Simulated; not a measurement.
Species: Md. Configuration: [Rn] 5f13 7s1 6f1 (not the ground configuration).

Method: Dirac Kohn-Sham, PBE, spin-unpolarised, spherical densities, point nucleus; open shells are shared between the two j in proportion to 2j + 1; computed with a radial shooting solver on a logarithmic mesh with Libxc functionals.

Energy parts (eV):
| part | energy |
|---|---|
| total | -975740.97 |
| kinetic | 1275833.64 |
| electron-nucleus | -2594367.17 |
| Hartree | 358376.33 |
| exchange-correlation | -15583.78 |

Orbitals (lengths in bohr, moments of r in powers of bohr; r(max) is where P^2 peaks):
orbital      occ.  eigenvalue (eV)    r(max)       <r^4>      <r^2>      <r>
1s1/2           2        -146247.1  0.006739   1.161e-07  0.0001977  0.01177
2s1/2           2        -28334.46   0.04172  0.00001496   0.002867  0.04853
2p1/2           2        -27380.78   0.02889   8.313e-06   0.001932  0.03875
2p3/2           4        -21210.60   0.03909  0.00001881   0.003089  0.05031
3s1/2           2        -7358.076    0.1186   0.0005327    0.01867   0.1271
3p1/2           2        -6928.685    0.1092   0.0004446    0.01662   0.1188
3p3/2           4        -5472.165    0.1292   0.0008033    0.02264   0.1395
3d3/2           4        -4826.494   0.09856   0.0004958    0.01678   0.1196
3d5/2           6        -4549.551    0.1037   0.0005825    0.01835   0.1255
4s1/2           2        -1973.703    0.2629     0.01034    0.08501   0.2741
4p1/2           2        -1775.855    0.2582     0.01030    0.08389   0.2712
4p3/2           4        -1378.679    0.2959     0.01736     0.1094   0.3103
4d3/2           4        -1075.090    0.2824     0.01726     0.1062   0.3037
4d5/2           6        -1005.170    0.2927     0.01977     0.1139   0.3148
4f5/2           6        -605.1054    0.2438     0.01816     0.1025   0.2971
4f7/2           8        -585.5676    0.2482     0.01936     0.1060   0.3024
5s1/2           2        -457.7851    0.5337      0.1670     0.3458   0.5559
5p1/2           2        -376.0625    0.5445      0.1926     0.3684   0.5725
5p3/2           4        -272.3857    0.6192      0.3300     0.4814   0.6547
5d3/2           4        -155.0249    0.6539      0.5047     0.5797   0.7142
5d5/2           6        -139.7950    0.6771      0.5909     0.6262   0.7423
5f5/2     5.57143         -11.5703    0.7971       4.683      1.410    1.066
5f7/2     7.42857          -9.4282    0.8147       6.014      1.552    1.111
6s1/2           2         -66.8031     1.119       4.166      1.694    1.230
6p1/2           2         -42.6332     1.213       6.878      2.131    1.374
6p3/2           4         -27.0578     1.439       15.42      3.150    1.668
6f5/2    0.428571          -0.4306     16.36      136800      316.3    17.03
6f7/2    0.571429          -0.4305     16.37      137000      316.5    17.03
7s1/2           1          -7.9450     2.979       279.0      13.50    3.461

The highest occupied level is 6f7/2 at -0.430 eV. The density falls to 0.001 e/bohr^3 at r = 4.33 bohr.

The calculation behind this took 0.31 s (wall time) on one thread (processor not recorded).
